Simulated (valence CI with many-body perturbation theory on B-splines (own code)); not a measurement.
## No LXXI in brief

Computed by configuration interaction combined with many-body perturbation theory (CI+MBPT): four valence electrons over a frozen Dirac-Fock core [Ar] 3d10, a basis of 11 s, 11 p, 10 d, 8 f, 5 g, 2 h functions for each j, with the one-electron correlation potential Σ1 (screened to all orders), the two-electron term Σ2, the three-electron term Σ3, Breit, model QED; selected single and double excitations, second order for the rest, scaled by the run's own slope (own B-spline code, finite nucleus).

No measured spectrum was set against this ion. As an estimate, large intervals hold to a few tenths of a per cent, small ones and those within an open d or f shell to about a per cent. Among the levels kept, up to 610 cm⁻¹ of a level comes from second order outside the variational space, and about a tenth of that is noise between levels of different J, which matters for small intervals.

Levels are named by their leading jj configuration (3d3/2^4 stands for four electrons in 3d with j = 3/2), which in mixed levels can hold well under half, so a name can repeat and another be missing.

Rates and lifetimes use the calculated energies. Strong lines usually hold to 10 to 20 %, long lifetimes can be off by a factor of two.

Problem. What is the ground level?

Solution. (4s^2 4p1/2^2) J=0, composition 68 % 4s2.4p2 3P + 32 % 4s2.4p2 1S.

Problem. Where does the other parity begin?

Solution. At (4s 4p1/2^2 4p3/2) J=2, 53.33 Ry.

Problem. How well does LS coupling describe the low levels?

Solution. Among the lowest 20 levels the leading LS term, summed over configurations, holds 54 % on average. For single configurations the figures are 53 % in LS and 99 % in jj coupling. Terms mix most in the J = 2 level at 81.94 Ry, where the leading one holds 26 %.

Problem. What is the ionisation energy?

Solution. 5753.8 eV; NIST lists 5750 ± 60 eV (theoretical).

Problem. Name the longest-lived excited levels whose lifetime is computed, and their main decay.

Solution. (4s^2 4p1/2 4p3/2) J=2 at 40.63 Ry lives 6.68 ns, mostly by E2 to (4s^2 4p1/2^2) J=0; (4s^2 4p1/2 4p3/2) J=1 at 40.16 Ry lives 1.07 ns, mostly by M1 to (4s^2 4p1/2^2) J=0.

Time and hardware: the calculation behind this needed 2.7 min of wall time on one thread of Arm Neoverse V1. The host was shared, so the time is rough.
